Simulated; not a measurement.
Values are calculated unless marked as measured or tabulated.
No2+, configuration [Hg] 5f14 6p4 7s2 (not the ground configuration). Level of theory: scalar-relativistic Kohn-Sham, PBE, spin-polarised, spherical densities, finite nucleus; open shells are filled with parallel spins first (spin-orbit coupling, left out, can overturn this in heavy ions); Fermi nuclear charge, rms radius 5.9 fm (estimated from 0.836 A^(1/3) + 0.57 fm) (a radial shooting solver on a logarithmic mesh with Libxc functionals).

Normalised radial functions P(r) = r R(r), r in bohr:

r         6s down
0.001719   0.1267
0.002349   0.1422
0.003209   0.1532
0.004384   0.1547
0.005989   0.1400
0.008182   0.1016
0.01118    0.0336
0.01539   -0.0642
0.02103   -0.1656
0.02873   -0.2254
0.03925   -0.1792
0.05362    0.0050
0.07326    0.2415
0.1001     0.3005
0.1367     0.0094
0.1868    -0.3859
0.2552    -0.2999
0.3486     0.3258
0.4763     0.6026
0.6507    -0.0642
0.8889    -0.9263
1.214     -1.0712
1.659     -0.6324
2.266     -0.2108
3.096     -0.0373
4.23      -0.0029
5.779     -0.0001
7.895     0.0000

6s down: eigenvalue -87.330 eV, 5 radial nodes at r = 0.0126, 0.0533, 0.138, 0.300, 0.637 bohr, <r> = 1.19 bohr, 90 % of the charge inside 1.69 bohr.

The run behind this took 0.36 s on one thread of Arm Neoverse V2. The host was shared, so the time is rough.
